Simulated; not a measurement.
Pu LXVIII, 27 electrons, occupied as [Ar] 3d9 (the NIST ground configuration). Calculated with a radial shooting solver on a logarithmic mesh with Libxc functionals: scalar-relativistic Kohn-Sham, BLYP, spin-polarised, spherical densities, finite nucleus; open shells are filled with parallel spins first (spin-orbit coupling, left out, can overturn this in heavy ions); Fermi nuclear charge, rms radius 5.8948 fm.

Radial electron density D(r) = 4 pi r^2 rho(r):

```
   r/bohr * D(r) (the largest magnitude, 177, reaches the edge; | marks zero)
0.0007354 |    *
0.0009127 |      *
 0.001133 |        *
 0.001406 |           *
 0.001745 |              *
 0.002165 |                  *
 0.002688 |                      *
 0.003336 |                           *
  0.00414 |                                *
 0.005138 |                                     *
 0.006377 |                                        *
 0.007914 |                                         *
 0.009744 |                                         *
  0.01209 |                                      *
  0.01501 |                                    *
  0.01863 |                                    *
  0.02312 |                                       *
  0.02869 |                                              *
  0.03561 |                                                     *
   0.0442 |                                                      *
  0.05485 |                                                *
  0.06808 |                                        *
  0.08449 |                                       *
   0.1049 |                                           *
   0.1291 |                                           *
   0.1602 |                                *
   0.1989 |               *
   0.2468 |    *
   0.3063 |*
   0.3802 *
   0.4718 *
```

D(r) has 3 maxima, at r = 0.00817, 0.0408, 0.117 bohr, and minima at 0.0171, 0.0786 bohr, inside which lie 1.86, 11.08 electrons.

The run behind this needed 0.14 s (wall time) on one thread (processor not recorded).
